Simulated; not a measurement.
Ionisation of neutral einsteinium, [Rn] 5f11 7s2, to [Rn] 5f11 7s1 as the strength of local exchange is varied. Method: Dirac Kohn-Sham, Slater X-alpha exchange (alpha = 2/3 is LDA exchange), no correlation, spin-unpolarised, spherical densities, point nucleus; open shells are shared between the two j in proportion to 2j + 1; computed with a radial shooting solver on a logarithmic mesh with Libxc functionals.

| alpha | E(Es) (hartree) | exchange (hartree) | IE (eV) | -e of the level emptied (eV) | <r> of it (bohr) |
|---|---|---|---|---|---|
| 0.667 | -33979.9850 | -523.3190 | 6.044 | 3.373 (7s1/2) | 3.945 |
| 0.681 | -33990.9711 | -534.4881 | 6.116 | 3.437 (7s1/2) | 3.929 |
| 0.729 | -34028.6666 | -572.8393 | 6.366 | 3.664 (7s1/2) | 3.878 |
| 0.864 | -34134.9242 | -681.1745 | 7.102 | 4.339 (7s1/2) | 3.739 |
| 0.931 | -34187.7900 | -735.1994 | 7.484 | 4.693 (7s1/2) | 3.674 |
| 0.973 | -34220.9739 | -769.1530 | 7.728 | 4.922 (7s1/2) | 3.635 |
| 1.037 | -34271.6051 | -821.0210 | 8.109 | 5.279 (7s1/2) | 3.576 |
| 1.047 | -34279.5233 | -829.1395 | 8.169 | 5.336 (7s1/2) | 3.568 |

NIST Atomic Spectra Database: 6.368 eV (measured). The Delta-SCF value meets it near alpha = 0.73. Spin polarisation and multiplet splitting are left out, so open shells lie too high by an amount that depends on their filling. Sharing an open shell by 2j + 1 raises it above the true ground level by a part of the spin-orbit splitting, which enters the differences from NIST.

Beside tabulated values, note that spin-unpolarised runs miss the spin-polarisation part of the exchange energy of open shells.

Timing: 16 timed runs behind this needed 0.2 to 0.22 s of wall time each (median 0.21 s), on one thread (processor not recorded).
